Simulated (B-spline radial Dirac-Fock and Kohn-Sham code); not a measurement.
**X-ray scattering factor of Am⁷⁷⁺**

System: Am⁷⁷⁺, [Ne] 3s2 3p6.

The computed values come from a radial B-spline solver: Dirac-Fock densities. f₀ is the Fourier transform of the spherical electron density, S the Waller-Hartree incoherent function, and s = sin θ/λ.

| s (Å⁻¹) | f₀ | S |
| --- | --- | --- |
| 0 | 18.000 | 0.000 |
| 0.05 | 17.996 | 0.004 |
| 0.1 | 17.986 | 0.016 |
| 0.15 | 17.968 | 0.036 |
| 0.2 | 17.943 | 0.064 |
| 0.25 | 17.912 | 0.100 |
| 0.3 | 17.873 | 0.143 |
| 0.35 | 17.828 | 0.194 |
| 0.4 | 17.775 | 0.253 |
| 0.45 | 17.716 | 0.318 |
| 0.5 | 17.651 | 0.391 |
| 0.6 | 17.501 | 0.556 |
| 0.7 | 17.326 | 0.747 |
| 0.8 | 17.128 | 0.961 |
| 0.9 | 16.908 | 1.195 |
| 1 | 16.667 | 1.448 |
| 1.1 | 16.408 | 1.716 |
| 1.2 | 16.132 | 1.997 |
| 1.4 | 15.535 | 2.589 |
| 1.6 | 14.893 | 3.204 |
| 1.8 | 14.220 | 3.827 |
| 2 | 13.531 | 4.445 |
| 2.5 | 11.825 | 5.909 |
| 3 | 10.269 | 7.208 |
| 3.5 | 8.958 | 8.332 |
| 4 | 7.917 | 9.290 |
| 5 | 6.517 | 10.792 |
| 6 | 5.659 | 11.901 |

f₀ starts at the number of electrons, 18, and has fallen to half at s ≈ 3.48 Å⁻¹. The sum of ⟨r²⟩ over the electrons is 0.1924 bohr².
